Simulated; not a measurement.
Consider the ligand exchange at the Si–C bond: `C[SiH](N)[SeH]` + HBr → `N[SiH]([SeH])Br` + CH₄.

Computed with an electronic-structure code on PBE0-D4/def2-TZVP structures; ΔE is electronic, products minus reactants. CBS: MP2 limit from def2 TZ/QZ plus the TZ coupled-cluster correction, frozen cores. This one scheme is used for every species. DFT in def2-TZVPP. B3LYP here is the variant with VWN-RPA as its local correlation; programs differ in this. For Br, Se outer-core shells are correlated without core-valence functions, which leaves a few kJ/mol of doubt a bond. Scalar relativity is left out up to krypton. Each species was taken in one conformer, which may not be the lowest.

`C[SiH](N)[SeH]`:

Cartesian coordinates in Å:
```
C -0.164 0.542 -1.396
Si 0.267 0.026 0.339
N -0.035 -1.652 0.478
Se -1.049 1.000 1.940
H -1.208 0.314 -1.619
H 0.471 0.028 -2.124
H -0.015 1.616 -1.519
H 1.656 0.471 0.654
H 0.065 -2.264 -0.315
H 0.079 -2.138 1.351
H -0.066 2.056 2.210
```

HBr:

```xyz
2

Br    0.562    0.427   -0.077
H    -0.562   -0.427    0.077
```

`N[SiH]([SeH])Br`:

Z-matrix (Å, degrees):
```
Si
Se 1 2.266
Br 1 2.240 2 108.5
N 1 1.697 2 105.2 3 -125.0
H 1 1.477 2 114.9 3 116.8
H 2 1.467 1 93.1 3 -26.6
H 4 1.008 1 120.2 2 -159.6
H 4 1.008 1 120.7 2 52.1
```

CH₄:

```xyz
5

C     0.000    0.000    0.000
H     0.850    0.635   -0.249
H    -0.872    0.622    0.202
H     0.236   -0.593    0.883
H    -0.214   -0.665   -0.836
```

```csv
level,ΔE (kcal/mol),difference from CCSD(T)/CBS
PBE-D4,-25.7,0.1
r2SCAN-D4,-26.2,-0.4
PBE0-D4,-25.8,0.0
B3LYP-D4,-25.9,-0.1
ωB97M-V,-25.4,0.4
B2PLYP,-25.8,0.0
r2SCAN,-26.3,-0.5
HF/def2-TZVPP,-26.4,-0.6
MP2/def2-TZVPP,-26.2,-0.4
SCS-MP2/def2-TZVPP,-25.7,0.1
CCSD/def2-TZVPP,-24.4,1.4
HF/def2-QZVPP,-26.2,-0.4
MP2/def2-QZVPP,-26.9,-1.1
SCS-MP2/def2-QZVPP,-26.3,-0.5
HF/CBS(def2),-26.2,-0.4
CCSD/CBS(def2),-25.7,0.1
CCSD(T)/CBS,-25.8,0
```

Largest T1 diagnostic among the species: 0.009.

CCSD(T)/CBS has its own doubt, a few kJ/mol and more with outer-core shells, so smaller differences from it don't rank the levels.

Wall-clock times of runs on species here (2 to 11 atoms): B97M-V/def2-TZVPP single point (3 runs), 1 to 11 s each on 2 to 4 threads; PBE0-D4/def2-TZVPP single point (4 runs), 0.25 to 4 s each on 2 to 4 threads; r2SCAN-D4/def2-TZVPP single point (4 runs), 0.6 to 6 s each on 2 to 4 threads; CCSD(T)/def2-QZVPP single point (2 runs), 4.8 to 6.5 s each on 2 threads; PBE0-D4/def2-TZVP relaxation (4 runs), 0.85 to 48 s each on 2 to 4 threads; CCSD(T)/def2-TZVPP single point (4 runs), 0.55 s to 3.3 min each on 2 to 4 threads. They ran on various AMD EPYC and Arm Neoverse processors (where recorded). Some hosts were shared with other jobs. The program was a development build.
